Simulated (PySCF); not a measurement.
This PySCF input asks for the NMR shieldings of `C=CC[AsH][SiH2]NC`, C4H12AsNSi; the geometry comes from GFN2-xTB.

```python
import basis_set_exchange as bse
import numpy as np
from pyscf import gto, dft
from pyscf.prop import nmr

atoms = """
C    -3.382982    0.298732    1.192541
C    -2.327327   -0.422300    0.852890
C    -2.060935   -0.919013   -0.516941
As   -0.655422    0.152991   -1.451206
Si    0.956919   -0.006804    0.214422
N     2.441576    0.260501   -0.613539
C     3.704089    0.271204    0.077871
H    -3.527562    0.662042    2.195671
H    -4.150068    0.547727    0.476051
H    -1.571988   -0.658859    1.592809
H    -2.973623   -0.891937   -1.119454
H    -1.696770   -1.951085   -0.494855
H    -1.171498    1.479282   -0.947817
H     1.081608   -1.367578    0.774948
H     0.773898    0.874462    1.391549
H     2.440125    0.895858   -1.399030
H     4.522012    0.071942   -0.616484
H     3.900923    1.224154    0.581835
H     3.687220   -0.512069    0.831605
"""
names = dict.fromkeys(["C", "As", "Si", "N", "H"], "pcSseg-1")
basis = {el: gto.basis.parse(bse.get_basis(n, elements=[el], fmt="nwchem")) for el, n in names.items()}
mol = gto.M(atom=atoms, basis=basis, charge=0, verbose=0)
mf = dft.RKS(mol, xc="PBE0")
mf.grids.level = 2
mf.grids.alignment = dft.numint.BLKSIZE   # the property module wants whole blocks of grid points
mf.conv_tol = 1e-9
mf.kernel()

calc = nmr.RKS(mf)   # GIAO
C = mf.mo_coeff
Co = C[:, mf.mo_occ > 0]
resp = mf.gen_response(singlet=True, hermi=2)
def vind(x):   # induced exchange potential for any number of trial vectors
    d = np.einsum("pi,xij,qj->xpq", C, 2 * x.reshape(-1, C.shape[1], Co.shape[1]), Co, optimize=True)
    return np.einsum("xpq,pi,qj->xij", resp(d - d.transpose(0, 2, 1)), C, Co, optimize=True).ravel()
mo1, _ = nmr.rhf.solve_mo1(calc, with_cphf=vind)
sigma = calc.kernel(mo1)
for i, s in enumerate(sigma):   # ppm
    print("%2d %-2s %9.2f" % (i, mol.atom_pure_symbol(i), np.trace(s) / 3))
```

Question: What does it print?

Answer: 
```
 0 C      70.17
 1 C      36.36
 2 C     157.39
 3 As   1639.45
 4 Si    377.29
 5 N     251.81
 6 C     152.33
 7 H      26.71
 8 H      26.45
 9 H      25.54
10 H      29.10
11 H      29.52
12 H      29.04
13 H      26.62
14 H      26.06
15 H      32.17
16 H      28.70
17 H      28.77
18 H      29.11
```

These numbers come from an equivalent density-fitted implementation of the same equations, which agrees with the script to about 0.01 ppm for H and up to a few tenths of a ppm for heavy atoms, so last digits may differ.

Relativistic effects, spin–orbit coupling among them, are left out; they matter for As and for the light atoms bonded to it.

Size and cost of the density-fitted run: 210 basis functions, 94 s wall time on 1 thread of an Arm Neoverse N1, shared host; peak memory 0.95 GiB.
